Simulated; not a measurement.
Values are calculated unless marked as measured or tabulated.
At IV, configuration [Hg] 6p2 (the NIST ground configuration).

Level of theory: scalar-relativistic Kohn-Sham, r2SCAN, spin-polarised, spherical densities, finite nucleus; open shells are filled with parallel spins first (spin-orbit coupling, left out, can overturn this in heavy ions); meta-GGA in the generalised Kohn-Sham scheme; Fermi nuclear charge, rms radius 5.5391 fm (a radial shooting solver on a logarithmic mesh with Libxc functionals).

Energy parts (eV):
part                       energy
total                  -622068.69
kinetic                 710236.87
electron-nucleus      -1555849.34
Hartree                 234721.48
exchange-correlation    -11177.70

Orbitals (lengths in bohr, moments of r in powers of bohr; r(max) is where P^2 peaks):
1s up: occ. 1; eigenvalue (eV) -96002.71; r(max) 0.009300; <r> 0.01529
1s down: occ. 1; eigenvalue (eV) -96002.62; r(max) 0.009300; <r> 0.01529
2s up: occ. 1; eigenvalue (eV) -17462.02; r(max) 0.05431; <r> 0.06430
2s down: occ. 1; eigenvalue (eV) -17462.01; r(max) 0.05431; <r> 0.06430
2p up: occ. 3; eigenvalue (eV) -14857.81; r(max) 0.04555; <r> 0.05883
2p down: occ. 3; eigenvalue (eV) -14857.77; r(max) 0.04555; <r> 0.05883
3s up: occ. 1; eigenvalue (eV) -4296.418; r(max) 0.1531; <r> 0.1658
3s down: occ. 1; eigenvalue (eV) -4296.393; r(max) 0.1532; <r> 0.1658
3p up: occ. 3; eigenvalue (eV) -3554.560; r(max) 0.1540; <r> 0.1684
3p down: occ. 3; eigenvalue (eV) -3554.526; r(max) 0.1540; <r> 0.1684
3d up: occ. 5; eigenvalue (eV) -2829.814; r(max) 0.1258; <r> 0.1529
3d down: occ. 5; eigenvalue (eV) -2829.779; r(max) 0.1258; <r> 0.1529
4s up: occ. 1; eigenvalue (eV) -1042.828; r(max) 0.3434; <r> 0.3632
4s down: occ. 1; eigenvalue (eV) -1042.759; r(max) 0.3434; <r> 0.3632
4p up: occ. 3; eigenvalue (eV) -798.8789; r(max) 0.3633; <r> 0.3880
4p down: occ. 3; eigenvalue (eV) -798.8098; r(max) 0.3633; <r> 0.3880
4d up: occ. 5; eigenvalue (eV) -525.5245; r(max) 0.3683; <r> 0.4062
4d down: occ. 5; eigenvalue (eV) -525.4449; r(max) 0.3683; <r> 0.4062
4f up: occ. 7; eigenvalue (eV) -227.0323; r(max) 0.3284; <r> 0.4178
4f down: occ. 7; eigenvalue (eV) -226.9410; r(max) 0.3284; <r> 0.4177
5s up: occ. 1; eigenvalue (eV) -220.1316; r(max) 0.7370; <r> 0.7907
5s down: occ. 1; eigenvalue (eV) -219.9193; r(max) 0.7372; <r> 0.7912
5p up: occ. 3; eigenvalue (eV) -149.8312; r(max) 0.8194; <r> 0.8955
5p down: occ. 3; eigenvalue (eV) -149.6925; r(max) 0.8199; <r> 0.8956
5d up: occ. 5; eigenvalue (eV) -70.7263; r(max) 0.9626; <r> 1.117
5d down: occ. 5; eigenvalue (eV) -70.4217; r(max) 0.9622; <r> 1.108
6s up: occ. 1; eigenvalue (eV) -48.7369; r(max) 1.692; <r> 1.868
6s down: occ. 1; eigenvalue (eV) -46.3877; r(max) 1.667; <r> 1.832
6p up: occ. 2; eigenvalue (eV) -33.4666; r(max) 2.026; <r> 2.243
6p down: occ. 0; eigenvalue (eV) -30.5203; r(max) 2.005; <r> 2.220

The highest occupied level is 6p up at -33.467 eV. Summed over all electrons, <r^2> = 46.55 bohr^2, which gives a Langevin (diamagnetic) susceptibility term of -36.9 x 10^-6 cm^3/mol. The electron density at the nucleus is 3.806e+06 e/bohr^3 (large components only). The density falls to 0.001 e/bohr^3 at r = 3.74 bohr. Spin moment in Bohr magnetons: 2. The spin density at the nucleus is -34.79 e/bohr^3 (1s -1.92, 2s 0.86, 3s 1.20, 4s 1.09, 5s 4.93, 6s -40.95). For comparison, the ionisation energy in NIST's Atomic Spectra Database is 39.650 eV (semi-empirical). In exact Kohn-Sham theory the highest level is minus the ionisation energy, but local and semilocal functionals leave it too shallow, through self-interaction and a potential that decays too fast; potentials with the right tail come closer.

Time and hardware: the calculation behind this needed 0.24 s of wall time on one thread of AMD EPYC 7R43. The host was shared, so the time is rough.
